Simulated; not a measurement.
Computed with frozen-core fic-MRCISD+Q@CASSCF(6e,6o)/cc-pVTZ // PBE0-D3(BJ)/def2-TZVP.

Input:
```yaml
crystal:
  periodic: [false, false, false]
  atoms:
    - { symbol: N, position_ang: [1.505596, 0.268538, 0.249805] }
    - { symbol: C, position_ang: [0.468749, -0.206075, 0.862339] }
    - { symbol: Si, position_ang: [-1.136129, -0.23448, -0.103293] }
    - { symbol: H, position_ang: [2.406216, 0.311939, 0.718261] }
    - { symbol: H, position_ang: [1.530018, 0.62873, -0.708934] }
    - { symbol: H, position_ang: [-2.1285, 0.570775, 0.654794] }
    - { symbol: H, position_ang: [-1.0501, 0.306673, -1.504786] }
    - { symbol: H, position_ang: [-1.59585, -1.646098, -0.168184] }
basis:
  gaussian: { orbitals: cc-pVTZ }
correlation:
  method: fic_mrcisd_q
  active_space: { window: { electrons: 6, orbitals: 6 } }
```

Output:

```
Functional definition: HF
936 factors; integrals over basis functions are off by at most 1.1e-3 eV
mean field evaluation 1: about -10450.5345 eV, gradient 2.4e1 eV
mean field evaluation 2: about -10450.5426 eV, gradient 2.4e1 eV
mean field evaluation 4: about -10452.5104 eV, gradient 3.3e0 eV
mean field evaluation 8: about -10452.5618 eV, gradient 1.0e-1 eV
mean field -10452.56186330 eV, -384.1245634755 hartree, gradient 2.5e-6 eV, S^2 0.000000; 0 other end points of the search recorded, 0 dependent functions left out
reference -10452.56186330 eV, -384.1245634755 hartree; 16, 16 occupied and 148, 148 virtual orbitals, 936 factors
state -10454.71337508 eV, -384.2036300748 hartree
contracted CI cycle   1: correlation 0.00000000 eV, 0.0000000000 hartree, residual 3.53e1 eV
contracted CI cycle   2: correlation -10.55020577 eV, -0.3877129108 hartree, residual 5.75e0 eV
contracted CI cycle   3: correlation -10.85554807 eV, -0.3989340335 hartree, residual 1.51e0 eV
contracted CI cycle   4: correlation -10.87984698 eV, -0.3998270017 hartree, residual 5.35e-1 eV
contracted CI cycle   5: correlation -10.88313889 eV, -0.3999479774 hartree, residual 2.38e-1 eV
contracted CI cycle   6: correlation -10.88377089 eV, -0.3999712031 hartree, residual 1.09e-1 eV
contracted CI cycle   7: correlation -10.88390523 eV, -0.3999761397 hartree, residual 4.77e-2 eV
contracted CI cycle   8: correlation -10.88393061 eV, -0.3999770725 hartree, residual 2.13e-2 eV
contracted CI cycle   9: correlation -10.88393562 eV, -0.3999772566 hartree, residual 9.58e-3 eV
contracted CI cycle  10: correlation -10.88393665 eV, -0.3999772946 hartree, residual 4.10e-3 eV
contracted CI cycle  11: correlation -10.88393684 eV, -0.3999773014 hartree, residual 1.70e-3 eV
state -10454.71337508 eV, -384.2036300748 hartree; corrected -10467.05676065 eV, -384.6572411279 hartree
Total energy: -10467.05676065 eV, -384.6572411279 hartree
```
